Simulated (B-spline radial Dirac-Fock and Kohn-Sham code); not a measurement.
Binding energies of Th⁸⁴⁺

System: thorium as Th⁸⁴⁺, configuration [He] 2s2 2p2; nuclear rms radius 5.7848 fm (A = 232).

Method: relaxed Dirac-Fock hole states (ΔSCF) with Breit and QED corrections and a finite nucleus. Computed with a radial finite-basis atomic code. The model has no electron correlation. Energies are counted from the vacuum level.

All terms are in eV, carry their sign (relaxation lowers the binding energy) and add up to the binding energy; ⟨r⟩ is the mean radius of the orbital in the initial state.

| subshell | −ε (Koopmans) | relaxation | Gaunt | retardation | QED | binding energy | ⟨r⟩ (bohr) |
| --- | --- | --- | --- | --- | --- | --- | --- |
| 1s | 121153.3 | -13.85 | -382.91 | 16.24 | -239.66 | 120533.1 | 0.014 |
| 2s | 29936.9 | -1.32 | -46.98 | 3.66 | -42.01 | 29850.3 | 0.057 |
| 2p | 27102.6 | -1.45 | -55.11 | 12.79 | -5.71 | 27053.1 | 0.055 |

For the deepest level, K (1s), the Breit terms make up -0.304 % of the binding energy, QED -0.199 % and orbital relaxation -0.011 %.

Going to the tabulated ground configuration of the next ion removes an electron from L2,3 (2p), computed at 27053.1 eV. NIST lists 29410 ± 200 eV as the ionisation energy of this species (theoretical), +2356.93 eV from the computed value. Where a p, d or f shell is open in either ion the computed value averages over both j values and all terms, while the table refers to the lowest levels; that difference holds spin-orbit splitting (largest in heavy or highly charged ions), term energies where several electrons share open shells, and correlation, and it can reach 10 % or more.
